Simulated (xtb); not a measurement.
HO$_{3}$S, charge -1, singlet, at a GFN2-xTB geometry (a state made from the parent by changing its charge); GFN2-xTB (xtb).

Input for xtb:
```
$ xtb mol.xyz --gfn 2 --chrg -1 --ohess --json

# file mol.xyz
5

O     -0.30337657     1.37094129     0.14916757
S     -0.22682072    -0.02602722    -0.35122204
O     -0.98528832    -0.96344190     0.49967529
O      1.51716200    -0.40113072    -0.00777511
H      1.80115449     0.36548603     0.49101065
```

It wrote (shortened):

```
   ID    Z sym.   atoms
    1    8 O      1, 3, 4
    2   16 S      2
    3    1 H      5

           -------------------------------------------------
          |                Calculation Setup                |
           -------------------------------------------------

           -------------------------------------------------
          |                 G F N 2 - x T B                 |
           -------------------------------------------------

          ...................................................
          :                      SETUP                      :
          :.................................................:
          :  # basis functions                  23          :
          :  # atomic orbitals                  22          :
          :  # shells                           10          :
          :  # electrons                        26          :
          :  max. iterations                   250          :
          :  Hamiltonian                  GFN2-xTB          :
          :  restarted?                      false          :
          :  GBSA solvation                  false          :
          :  PC potential                    false          :
          :  electronic temp.          300.0000000     K    :
          :  accuracy                    1.0000000          :
          :  -> integral cutoff          0.2500000E+02      :
          :  -> integral neglect         0.1000000E-07      :
          :  -> SCF convergence          0.1000000E-05 Eh   :
          :  -> wf. convergence          0.1000000E-03 e    :
          :  Broyden damping             0.4000000          :
          :  net charge                         -1          :
          :  unpaired electrons                  0          :
          ...................................................

 iter      E             dE          RMSdq      gap      omega  full diag
   1    -16.2305010 -0.162305E+02  0.101E+01    6.03       0.0  T
   2    -16.2426588 -0.121577E-01  0.511E+00    5.59       1.0  T
   3    -16.2443588 -0.170004E-02  0.118E+00    5.35       1.0  T
   4    -16.2446060 -0.247193E-03  0.276E-01    5.41       1.0  T
   5    -16.2446155 -0.948721E-05  0.117E-01    5.42       1.0  T
   6    -16.2446180 -0.253302E-05  0.514E-02    5.43       1.0  T
   7    -16.2446185 -0.472916E-06  0.121E-02    5.43       3.7  T
   8    -16.2446185 -0.299995E-07  0.352E-03    5.43      12.7  T
   9    -16.2446185 -0.252244E-08  0.131E-03    5.43      34.0  T
[...]
         :: total energy             -16.195384226062 Eh    ::
 * total energy  :   -16.1953842 Eh     change       -0.2639666E-11 Eh
   *** GEOMETRY OPTIMIZATION CONVERGED AFTER 1 ITERATIONS ***
         :: total energy             -16.195384226065 Eh    ::
[...]
          :  scaling factor                  1.0000000      :
          :  rotor cutoff                   50.0000000 cm⁻¹ :
          :  imag. cutoff                  -20.0000000 cm⁻¹ :
          :.................................................:

    mode    ω/cm⁻¹     T·S(HO)/kcal·mol⁻¹    T·S(FR)/kcal·mol⁻¹   T·S(vib)
   ------------------------------------------------------------------------
       1    140.81    -0.83267 ( 98.44%)    -0.74936 (  1.56%)    -0.83137
   ------------------------------------------------------------------------

   temp. (K)  partition function   enthalpy   heat capacity  entropy
                                   cal/mol     cal/K/mol   cal/K/mol   J/K/mol
 298.15  VIB   3.74                 1199.113      8.548      6.641
         ROT  0.483E+05              888.752      2.981     24.413
         INT  0.181E+06             2087.865     11.529     31.053
         TR   0.706E+27             1481.254      4.968     39.075
         TOT                        3569.1189    16.4968    70.1281   293.4160

       T/K    H(0)-H(T)+PV         H(T)/Eh          T*S/Eh         G(T)/Eh
   ------------------------------------------------------------------------
    298.15    0.568775E-02    0.252337E-01    0.333201E-01   -0.808648E-02
   ------------------------------------------------------------------------

         :::::::::::::::::::::::::::::::::::::::::::::::::::::
         ::                  THERMODYNAMIC                  ::
         :::::::::::::::::::::::::::::::::::::::::::::::::::::
         :: total free energy         -16.203470701770 Eh   ::
         ::.................................................::
         :: total energy              -16.195384226065 Eh   ::
         :: zero point energy           0.019545901092 Eh   ::
         :: G(RRHO) w/o ZPVE           -0.027632376798 Eh   ::
         :: G(RRHO) contrib.           -0.008086475705 Eh   ::
         :::::::::::::::::::::::::::::::::::::::::::::::::::::

optimized geometry written to: xtbopt.xyz

           -------------------------------------------------
          | TOTAL ENERGY              -16.195384226065 Eh   |
          | TOTAL ENTHALPY            -16.170150571920 Eh   |
          | TOTAL FREE ENERGY         -16.203470701770 Eh   |
          | GRADIENT NORM               0.000080540237 Eh/α |
          | HOMO-LUMO GAP               5.426657386861 eV   |
           -------------------------------------------------

normal termination of xtb
```
